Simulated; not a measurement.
The berkelium ion Bk2+, 95 electrons, occupied as [Rn] 5f9. Method: Dirac Kohn-Sham, LDA (Slater exchange, Perdew-Wang correlation), spin-unpolarised, spherical densities, point nucleus; open shells fill j = l - 1/2 first; computed with a radial shooting solver on a logarithmic mesh with Libxc functionals.

Normalised radial functions P(r) = r R(r) (large component), r in bohr:

r	5d3/2	6s1/2	6p1/2
0.0008007	0.0001	0.0706	0.0125
0.001253	0.0002	0.0914	0.0182
0.001946	0.0004	0.1137	0.0270
0.003021	0.0011	0.1336	0.0409
0.004729	0.0032	0.1413	0.0633
0.007342	0.0088	0.1201	0.0963
0.0114	0.0244	0.0505	0.1399
0.01784	0.0660	-0.0744	0.1803
0.02771	0.1609	-0.1936	0.1717
0.04302	0.3343	-0.1649	0.0484
0.06733	0.5205	0.1084	-0.1785
0.1046	0.4150	0.2891	-0.2283
0.1623	-0.2412	-0.1066	0.1436
0.2541	-0.7554	-0.3713	0.3178
0.3945	0.0755	0.3665	-0.3092
0.6126	1.2434	0.3478	-0.3686
0.9588	1.0096	-0.8235	0.6419
1.489	0.2819	-0.9139	0.9325
2.312	0.0259	-0.2951	0.4202
3.618	0.0005	-0.0270	0.0649
5.618	0.0000	-0.0005	0.0025

5d3/2: eigenvalue -141.51 eV, 2 radial nodes at r = 0.142, 0.385 bohr, <r> = 0.775 bohr, 90 % of the charge inside 1.13 bohr. 6s1/2: eigenvalue -68.434 eV, 5 radial nodes at r = 0.0139, 0.0581, 0.150, 0.328, 0.703 bohr, <r> = 1.33 bohr, 90 % of the charge inside 1.90 bohr. 6p1/2: eigenvalue -47.393 eV, 4 radial nodes at r = 0.0477, 0.142, 0.328, 0.733 bohr, <r> = 1.49 bohr, 90 % of the charge inside 2.15 bohr.

Run time: the run behind this took 0.3 s of wall time on one thread of Arm Neoverse N1. The host was shared, so the time is rough.
